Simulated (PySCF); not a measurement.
Isomers of C4H9N3Si, one GFN2-xTB conformer each. Single-point energies are computed at PBE0/pcSseg-1 (PySCF, gas phase, no added dispersion term), electronic only.

Question: Rank them by PBE0/pcSseg-1 energy, lowest first (kcal/mol).
A. `[CH3:1][SiH:2]([CH3:3])[n:4]1[cH:5][cH:6][n:7][n:8]1` with C1–Si2–N4–C5 -123°
B. `[CH3:1][CH2:2][n:3]1[cH:4][c:5]([SiH3:6])[n:7][n:8]1` with C1–C2–N3–C4 -74°
C. `[CH3:1][SiH:2]([CH3:3])[n:4]1[n:5][cH:6][cH:7][n:8]1` with C1–Si2–N4–N5 49°
D. `[H]/[N:8]=[CH:7]\[CH2:6][NH:5][CH2:4][SiH2:3][C:2]#[N:1]` with C2–Si3–C4–N5 -179°, Si3–C4–N5–C6 -176°, C4–N5–C6–C7 175°, N5–C6–C7–N8 -13°
E. `[CH3:1][CH2:2][n:3]1[n:4][n:5][cH:6][c:7]1[SiH3:8]` with C1–C2–N3–N4 100°
F. `[CH3:1][CH2:2][c:3]1[cH:4][n:5][n:6]([SiH3:7])[n:8]1` with C1–C2–C3–C4 86°

Answer: C (0.0), A (3.9), F (19.0), E (32.4), B (33.8), D (39.2).

As drawn, the lowest has an aromatic ring and an N–N linkage, which the highest lacks; the highest has a C≡N group, a C=N bond and an N–H bond, which the lowest lacks. Neighbours under 2.5 kcal/mol apart (CCn1nncc1[SiH3] and CCn1cc([SiH3])nn1) can change places with a better method, another conformer or zero-point energy. GFN2-xTB itself gives, in the same order: 15.1, 17.9, 0.0, 18.6, 21.2, 75.3. GFN2-xTB puts CCc1cnn([SiH3])n1 lowest instead; measured from each level's own lowest isomer, the values differ by up to 36.1 kcal/mol ([H]/N=C\CNC[SiH2]C#N: 75.3 against 39.2).

Question: Which frontier levels, dipoles and rotational constants go with these structures?

Answer: 
| SMILES | HOMO (eV, PBE0/pcSseg-1) | LUMO (eV) | dipole (D) | A, B, C (MHz) |
| --- | --- | --- | --- | --- |
| C[SiH](C)n1nccn1 | -7.69 | -0.10 | 0.89 | 3398, 1162, 1096 |
| C[SiH](C)n1ccnn1 | -7.49 | -0.08 | 4.16 | 3395, 1141, 1097 |
| CCc1cnn([SiH3])n1 | -7.49 | -0.22 | 0.42 | 4557, 952.3, 851.3 |
| CCn1nncc1[SiH3] | -7.55 | -0.44 | 4.37 | 2011, 1806, 1035 |
| CCn1cc([SiH3])nn1 | -7.50 | -0.16 | 4.65 | 4875, 895.6, 808.2 |
| [H]/N=C\CNC[SiH2]C#N | -7.36 | -0.55 | 1.95 | 6648, 557.8, 523.0 |

Question: As an exercise, what shares would exp(−E/RT) give at 1000 K from these electronic energies alone (no entropy, no degeneracies)?

Answer: RT = 1.987 kcal/mol: C[SiH](C)n1nccn1 87.9 %, C[SiH](C)n1ccnn1 12.1 %, CCc1cnn([SiH3])n1 under 0.1 %, CCn1nncc1[SiH3] under 0.1 %, CCn1cc([SiH3])nn1 under 0.1 %, [H]/N=C\CNC[SiH2]C#N under 0.1 %.

Time and hardware: 6 timed runs behind this (PBE0/pcSseg-1 NMR shielding; inputs of 17 atoms) took 26 to 78 s of wall time each (median 35 s), on one thread of Arm Neoverse V1 or Arm Neoverse V2 (where recorded). Some hosts were shared with other jobs.
